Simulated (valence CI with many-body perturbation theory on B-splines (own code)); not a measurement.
**Sg⁸³⁺: calculated level list**

Level of theory: valence CI with perturbative core correlation (CI+MBPT): five valence electrons over a frozen Dirac-Fock core [Ar], a basis of 7 s, 7 p, 8 d, 6 f, 4 g, 1 h functions for each j, with the one-electron correlation potential Σ1 (screened to all orders), the two-electron term Σ2, the three-electron term Σ3, Breit, model QED; selected single and double excitations, second order for the rest (own B-spline code, finite nucleus).

No measured spectrum was set against this ion. As an estimate, large intervals hold to a few tenths of a per cent, small ones and those within an open d or f shell to about a per cent. The list stops below the first excitations out of the core. Only levels of the ground parity were solved; by the run's estimate the other parity begins above the list, which can be wrong where configurations are misplaced.

Levels 1 to 8 of 8, with energies above the lowest level, (3d3/2^4 3d5/2) J=5/2. "Leading %" is the weight of the configuration and term that name the level; weights of strongly mixed levels are sums over their largest components and can fall short. In the jj column 3d3/2^4 stands for four electrons in 3d with j = 3/2. Lifetimes count E1, E2, E3, M1 and M2 decay at the calculated energies, and are blank where another channel may lead or the interval is too uncertain; long ones can be off by a factor of two.

```csv
No.,Configuration,Term,J,E (eV),Leading %,Second component,Lifetime,g,Leading jj
1,3d5,2D,5/2,0.00,29,21 % 3d5 2F,,1.194,3d3/2^4 3d5/2 (100 %)
2,3d5,6S,5/2,365.93,27,26 % 3d5 4P,1.43 ns,1.288,3d3/2^3 3d5/2^2 (100 %)
3,3d5,2H,11/2,380.05,48,26 % 3d5 4G,,1.069,3d3/2^3 3d5/2^2 (100 %)
4,3d5,4G,7/2,381.28,28,28 % 3d5 2F,3.53 ns,1.147,3d3/2^3 3d5/2^2 (100 %)
5,3d5,4D,3/2,386.74,36,24 % 3d5 4P,1.70 ns,1.076,3d3/2^3 3d5/2^2 (100 %)
6,3d5,2G,9/2,391.89,39,23 % 3d5 4F,4.97 μs,1.108,3d3/2^3 3d5/2^2 (100 %)
7,3d5,2D,5/2,400.07,44,22 % 3d5 2F,239 ns,1.103,3d3/2^3 3d5/2^2 (100 %)
8,3d5,2G,7/2,406.08,38,38 % 3d5 2F,52.9 ns,1.040,3d3/2^3 3d5/2^2 (100 %)
```

The ionisation energy to 3d4 3P_0 of the next ion comes out as 11709 eV (NIST: 11710 ± 190 eV (theoretical)). All 8 levels together are meant to be complete up to 410.02 eV.

The run behind this took 50 s on one thread of Arm Neoverse N1. The host was shared with other jobs, which can slow a run.
